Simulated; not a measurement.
Species: neutral carbon vacancy at the centre of a hydrogen-terminated nanodiamond model (C34H36 with the vacancy), charge 0, gas phase. Level: B3LYP-D3(BJ)/def2-SVP // PBE-D3(BJ)/def2-SVP. B3LYP has the VWN-RPA correlation part, as in Gaussian.  1 Ha = 627.51 kcal/mol.

```csv
state,geometry,total energy (Ha),<S²>
restricted singlet,restricted singlet,-1316.46337,0.00
broken-symmetry singlet,restricted singlet,-1316.48037,0.86
triplet,triplet,-1316.49091,2.01
```

Question: How much does spin polarisation lower the singlet? Give singlet minus triplet from the broken-symmetry energy, and say whether these rows allow Yamaguchi's approximate spin projection and settle which state lies lower.

Answer: Restricted minus broken-symmetry singlet: 10.7 kcal/mol. Broken-symmetry singlet minus triplet: 6.61 kcal/mol. The projection scales a gap by <S²>T / (<S²>T − <S²>BS), but it needs both states at one geometry, so it can't be applied to this difference. The two geometries differ, and the broken-symmetry state wasn't relaxed, which puts the singlet too high. The triplet is the lowest of the three rows, but they don't settle which state lies lower once both are relaxed.
